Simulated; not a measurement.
All-electron atom: Zr XII in [Ne] 3s2 3p5.75 3d10 4s1.25 (fractional occupations, a model configuration). Method: scalar-relativistic Kohn-Sham, revPBE, spin-polarised, spherical densities, finite nucleus; open shells are filled with parallel spins first (spin-orbit coupling, left out, can overturn this in heavy ions); Fermi nuclear charge, rms radius 4.2694 fm; computed with a radial shooting solver on a logarithmic mesh with Libxc functionals.

X-ray form factor f0, the Fourier transform of the density (f0(0) = 29):

sin(theta)/lambda (1/angstrom),f0 (electrons)
0.05,28.891
0.1,28.568
0.15,28.048
0.2,27.353
0.25,26.513
0.3,25.559
0.4,23.432
0.5,21.186
0.6,18.970
0.8,14.959
1,11.752
1.25,8.950
1.5,7.244
2,5.558

Run time: the run behind this took 0.16 s of wall time on one thread (processor not recorded).
